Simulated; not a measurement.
The structure below was handed to an optimiser as a first guess. [H9Si4]+ (intended: bonds 9 H–Si, 3 Si–Si), torsions set: Si1-Si2-Si3-Si4 = 90 deg, Si2-Si3-Si4-H11 = -60 deg.

```xyz
13

Si     2.4693     1.8220     0.0214
Si     1.2091    -0.1849     0.0251
Si    -0.8100    -1.1124     0.8599
Si    -2.6068    -0.8031    -0.6349
H      3.8218     1.6184    -0.5088
H      2.5106     2.3059     1.4036
H      1.6975     2.7314    -0.8338
H      1.8971    -1.1292    -0.8721
H     -0.4316    -2.4974     1.1972
H     -0.9240    -0.4162     2.1552
H     -2.8334     0.6159    -0.8674
H     -2.2155    -1.4881    -1.8711
H     -3.7841    -1.4622    -0.0740
```
Charge +1, spin multiplicity 1.

The numbers are results of PBE0/def2-TZVP, restricted, not measurements.

After 54 energy evaluations the energy has fallen by 18.4 kcal/mol and it rearranges. Against the intended bonding: Newly counted as bonds: Si2–H11 (4.22 → 1.68 Å). The end point (C1): minimum.

Final geometry:
Bond lengths (Å): Si1–Si2 2.362, Si1–H5 1.480, Si1–H6 1.480, Si1–H7 1.479, Si2–Si3 2.334, Si2–H8 1.484, Si2–H11 1.681, Si3–Si4 2.316, Si3–H9 1.475, Si3–H10 1.475, Si4–H11 1.675, Si4–H12 1.477, Si4–H13 1.478; angles (°): Si2–Si1–H5 104.1, Si2–Si1–H6 105.4, Si2–Si1–H7 107.0, H5–Si1–H6 112.7, H5–Si1–H7 113.5, H6–Si1–H7 113.2, Si1–Si2–Si3 125.9, Si1–Si2–H8 120.6, Si1–Si2–H11 98.2, Si3–Si2–H8 111.4, Si3–Si2–H11 91.8, H8–Si2–H11 93.7, Si2–Si3–Si4 70.0, Si2–Si3–H9 114.8, Si2–Si3–H10 115.2, Si4–Si3–H9 114.9, Si4–Si3–H10 113.7, H9–Si3–H10 118.8, Si3–Si4–H11 92.6, Si3–Si4–H12 121.2, Si3–Si4–H13 120.1, H11–Si4–H12 96.8, H11–Si4–H13 94.6, H12–Si4–H13 116.8, Si2–H11–Si4 105.3.

On the way the run lingered on a plateau 14.0 kcal/mol above its end. Bonds are judged by distance (1.2 times the sum of covalent radii, 1.32 for bridging hydrogen, 1.5 where pieces are held stiffly; atoms across a flat four-ring of two O, N, S or halogen bridges, and doubly bridged s-block atoms, are not joined).
